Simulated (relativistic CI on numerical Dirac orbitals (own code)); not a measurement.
The 36-electron sequence from Cm LXI to Lr LXVIII

Method of calculation: Dirac-Coulomb-Breit CI, KLI orbitals optimised for each configuration, model QED, unscaled Slater integrals (own radial code, finite nucleus).

CI space (outside the closed core [Ar] 3d10): 4s2 4p6, 4s2 4p5 4d, 4s 4p6 4d, 4s2 4p5 4f, 4s 4p6 4f, 4p6 4d2, 4p5 4d3, 4p5 4d2 4f. Double excitations out of closed p, d and f shells are left out; levels of such configurations are missing from the list, as are those of other unlisted configurations, and high levels can miss mixing partners.

Energies above each ion's lowest level, in eV. Levels are followed by their leading LS label, which can pass from one level to another where the coupling changes.

| Ion | 4s2 4p6 1S_0 | 4s2 4p5 4d 3P°_0 | 4s2 4p5 4d 3P°_1 | 4s2 4p5 4d 3F°_3 | 4s2 4p5 4d 3D°_2 |
| --- | --- | --- | --- | --- | --- |
| Cm LXI | 0 | 228.73 | 237.3 | 239.77 | 242.02 |
| Bk LXII | 0 | 232.54 | 241.29 | 243.73 | 246.01 |
| Cf LXIII | 0 | 236.36 | 245.29 | 247.7 | 250.02 |
| Es LXIV | 0 | 240.2 | 249.31 | 251.68 | 254.05 |
| Fm LXV | 0 | 244.05 | 253.34 | 255.69 | 258.09 |
| Md LXVI | 0 | 247.92 | 257.39 | 259.7 | 262.14 |
| No LXVII | 0 | 251.81 | 261.46 | 263.74 | 266.21 |
| Lr LXVIII | 0 | 255.71 | 265.54 | 267.79 | 270.3 |

The lowest level keeps the configuration 4s2 4p6 and J = 0 throughout.

Between Z = 100 and 103 the energy of 4s2 4p5 4d 3P°_0 follows a local power law Z^1.6. For orientation: electrostatic splittings inside a shell grow about linearly with the screened charge, excitations that change n as its square, and fine structure as its fourth power; written in Z itself the exponents are larger, since the screened charge grows faster in proportion.

Time and hardware: 8 timed runs behind this needed 0.67 to 0.77 s of wall time each (median 0.71 s), on one thread of Intel Xeon Platinum 8259CL (Skylake/Cascade Lake). The hosts were shared with other jobs.
